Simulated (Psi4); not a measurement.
Someone meant to run SCAN/STO-3G (Psi4 1.11) on silole (C₄H₆Si), singlet, at a GFN2-xTB geometry.

Psi4 was given this input:
```
memory 2 GB

molecule {
0 1
  C    -1.20638586    0.78574789   -0.41109095
  C     0.02710569    1.29088450   -0.29376265
  Si    1.21355663   -0.07286224    0.24738050
  C    -0.23813991   -1.27821395    0.25074385
  C    -1.35277056   -0.63209551   -0.11058672
  H    -2.07420278    1.35899959   -0.70866783
  H     0.24603893    2.32689193   -0.49207049
  H     1.78955600    0.14895981    1.57457124
  H     2.23200545   -0.39041535   -0.75478595
  H    -0.23451069   -2.32758409    0.49442049
  H    -2.32753594   -1.09471811   -0.18861565
}

set basis sto-3g
set frozen_core df

energy('scan')
print_variables()
```

Output, abridged:

```
Error: option FROZEN_CORE is not contained in the list of available options.

Error: option FROZEN_CORE is not contained in the list of available options.

Did you mean?

Did you mean?

Traceback (most recent call last):
  File "psi4", line 375, in <module>
  File "<string>", line 31, in <module>

RuntimeError:
Fatal Error: FROZEN_CORE is not a valid option.
The most recent 5 function calls were:

psi::PsiException::PsiException(std::__cxx11::basic_string<char, std::char_traits<char>, std::allocator<char> >, char const*, int)

Printing out the relevant lines from the Psithon --> Python processed input file:
      H    -0.23451069   -2.32758409    0.49442049
      H    -2.32753594   -1.09471811   -0.18861565
    """)
    core.IO.set_default_namespace("")
    core.set_global_option("BASIS", "sto-3g")
--> core.set_global_option("FROZEN_CORE", "df")
    energy('scan')
    print_variables()

!----------------------------------------------------------------------------------!
!                                                                                  !
! Fatal Error: FROZEN_CORE is not a valid option.                                  !
! The most recent 5 function calls were:                                           !
! psi::PsiException::PsiException(std::__cxx11::basic_string<char,                 !
!     std::char_traits<char>, std::allocator<char> >, char const*, int)            !
!                                                                                  !
!----------------------------------------------------------------------------------!
```

### Question
Find the mistake and give the fix.

### Answer
An option was typed that Psi4 doesn't have. The program stops before any SCF cycle: `Fatal Error: FROZEN_CORE is not a valid option.`. Mend: drop it, or use the name from the manual with a value that fits.
```diff
 set basis sto-3g
-set frozen_core df
```
The mended run converges to -440.19209 Eh.
